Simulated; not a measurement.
Consider the ligand exchange at a Ga–C bond: `[NH2][GaH][CH2]Cl` + NH₃ → `[NH2][GaH][NH2]` + `CCl`.

Isolated molecules relaxed with PBE0-D4/def2-TZVP; ΔE leaves out vibrations. CBS: MP2 limit from def2 TZ/QZ plus the TZ coupled-cluster correction, frozen cores. This one scheme is used for every species. DFT in def2-TZVPP. HSE06 is defined as in plane-wave codes. For Ga outer-core shells are correlated without core-valence functions, which leaves a few kJ/mol of doubt a bond. Scalar relativity is left out up to krypton. One conformer a species, not always the lowest.

```json
{"level": "r2SCAN-D4", "ΔE (eV)": "-0.53"}
{"level": "HSE06-D4", "ΔE (eV)": "-0.50"}
{"level": "ωB97X-V", "ΔE (eV)": "-0.56"}
{"level": "ωB97M-V", "ΔE (eV)": "-0.52"}
{"level": "PBE0", "ΔE (eV)": "-0.53"}
{"level": "r2SCANh", "ΔE (eV)": "-0.55"}
{"level": "SCS-MP2/def2-TZVPP", "ΔE (eV)": "-0.57"}
{"level": "MP2/CBS(def2)", "ΔE (eV)": "-0.55"}
```

Question: What does CCSD(T)/CBS give? (Best estimate.)

Answer: the program gave: -0.53 eV. The listed levels differ from it by 0.00, 0.03, -0.03, 0.01, 0.00, -0.02, -0.04, -0.02 eV.

Largest T1 diagnostic among the species: 0.013.

From BLYP to BHLYP (50 % exact exchange), in def2-TZVPP and without D4, ΔE moves by −0.08 eV. Leaving LDA and LC-ωPBE aside and taking each functional with its dispersion term where it has one, the values, not all of them listed here, spread over 0.13 eV, from CAM-B3LYP-D4 to revPBE-D4.

CCSD(T)/CBS has its own doubt, a few kJ/mol and more with outer-core shells, so smaller differences from it don't rank the levels.

Wall times of runs on species here (4 to 9 atoms): LC-wPBE/def2-TZVPP single point (3 runs), 0.75 to 1.7 s each; CAM-B3LYP-D4/def2-TZVPP single point (4 runs), 0.56 to 2.8 s each; wB97X-V/def2-TZVPP single point (4 runs), 1.9 to 4.8 s each; PBE0-D4/def2-TZVP vibrational analysis (4 runs), 7.5 to 69 s each. They ran on 2 to 4 threads of AMD EPYC 7R13 or AMD EPYC 9R45 (where recorded). Some hosts were shared, so the times are rough. The program was a development build.
